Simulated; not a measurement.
All-electron atom: Cs2+ in [Kr] 4d10 5s2 5p5. Method: Dirac Kohn-Sham, BLYP, spin-unpolarised, spherical densities, finite nucleus; open shells are shared between the two j in proportion to 2j + 1; Fermi nuclear charge, rms radius 4.8041 fm; computed with a radial shooting solver on a logarithmic mesh with Libxc functionals.

X-ray form factor f0, the Fourier transform of the density (f0(0) = 53):

sin(theta)/lambda (1/angstrom)  f0 (electrons)
0.05                                    52.214
0.1                                     50.077
0.15                                    47.116
0.2                                     43.892
0.25                                    40.794
0.3                                     37.990
0.4                                     33.265
0.5                                     29.372
0.6                                     26.065
0.8                                     21.084
1                                       17.905
1.25                                    15.172
1.5                                     12.832
2                                        8.887

The run behind this took 0.19 s (wall time) on one thread (processor not recorded).
